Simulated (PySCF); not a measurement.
# ¹⁹F chemical shifts

PySCF 2.14 calculation with GFN2-xTB structure and σ from GIAO-PBE0/pcSseg-1; no solvent model, relativity neglected, averaged over atoms made equivalent by symmetry, fast rotation or ring inversion, one conformer.

Shieldings were converted by a linear fit to measured shifts: ¹⁹F (scatter 6.0 ppm rms, 7.0 ppm with the 5 outliers that the fit left out vs CFCl3, solution or neat liquid, with a term for F on sp3 carbon). Occasional misses reach two or three times the rms, and more in compound classes unlike the fitted ones.

Q: Give the ¹⁹F shifts of `C=CC/C(=C/O[SiH3])C(F)F`, `FC(F)=C(F)P1CCC1`, `FC1=C[C@@H](F)C=CC1`, `C=C/C=C(/F)C(=C)F`, `FC(F)C1C=CC=C1`.

A: 
| compound | environment | δ (ppm) |
| --- | --- | --- |
| C=CC/C(=C/O[SiH3])C(F)F | fluorine of a CF2 group (×2) | -122.5 |
| [F:1][C:2]([F:3])=[C:4]([F:5])[P:6]1[CH2:7][CH2:8][CH2:9]1 | F3: vinylic fluorine | -87.9 |
| [F:1][C:2]([F:3])=[C:4]([F:5])[P:6]1[CH2:7][CH2:8][CH2:9]1 | F1: vinylic fluorine | -113.5 |
| [F:1][C:2]([F:3])=[C:4]([F:5])[P:6]1[CH2:7][CH2:8][CH2:9]1 | F5: vinylic fluorine | -188.3 |
| [F:1][C:2]1=[CH:3][C@@H:4]([F:5])[CH:6]=[CH:7][CH2:8]1 | F1: vinylic fluorine | -100.1 |
| [F:1][C:2]1=[CH:3][C@@H:4]([F:5])[CH:6]=[CH:7][CH2:8]1 | F5: fluorine on an sp3 carbon | -163.2 |
| [CH2:1]=[CH:2]/[CH:3]=[C:4](/[F:5])[C:6](=[CH2:7])[F:8] | F8: vinylic fluorine | -123.4 |
| [CH2:1]=[CH:2]/[CH:3]=[C:4](/[F:5])[C:6](=[CH2:7])[F:8] | F5: vinylic fluorine | -125.2 |
| FC(F)C1C=CC=C1 | fluorine of a CF2 group (×2) | -109.5 |

Cost: 5 timed runs behind this (PBE0/pcSseg-1 NMR shielding; inputs of 14 to 20 atoms) took 19 s to 1.9 min of wall time each (median 20 s), on one thread of Arm Neoverse N1 or Arm Neoverse V1 (where recorded). Some hosts were shared, so the times are rough.
